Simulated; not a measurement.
Results of a calculation; reference values are marked as such.
Q: Numerical settings for neutral protactinium, [Rn] 5f2 6d1 7s2. Code: a radial shooting solver on a logarithmic mesh with Libxc functionals. Model: Dirac Kohn-Sham, PBE, spin-unpolarised, spherical densities, finite nucleus; open shells are shared between the two j in proportion to 2j + 1; Fermi nuclear charge, rms radius 5.6995 fm. The defaults (mesh step 0.008 in ln r, mesh end at 40 bohr or more with all orbitals vanishing there, Anderson mixing 0.5 over 9 steps, residual threshold near 1e-9 with the energy settled to 1e-9 hartree or 1e-11 of itself, here a cap of 66 iterations) give E = -27286.392 hartree and 5f7/2 at -1.960 eV in 15 iterations. Run on one thread of a shared host, so times are rough (Arm Neoverse N1): 0.29 s of CPU time, 0.29 s wall, 15 iterations on 2440 mesh points. One setting is changed at a time: mesh step in ln r 0.2; mesh step in ln r 0.03; mesh step in ln r 0.005; mesh end (bohr) 12; mesh end (bohr) 1; residual threshold 1e-13; residual threshold 0.001; mixing 2.5; linear mixing, mixing 1; linear mixing, mixing 0.5; mixing history 3; iteration cap 3. Which runs fail to converge, and which converge to a wrong energy?

A: Not converged within the cap: mesh step in ln r 0.2; linear mixing, mixing 1; iteration cap 3. Settled on a wrong energy, with an occupied level pushed above zero by the early mesh end: mesh end (bohr) 1 (+588 hartree). Apart from these: no run marked as converged misses the energy by more than 1 mhartree.
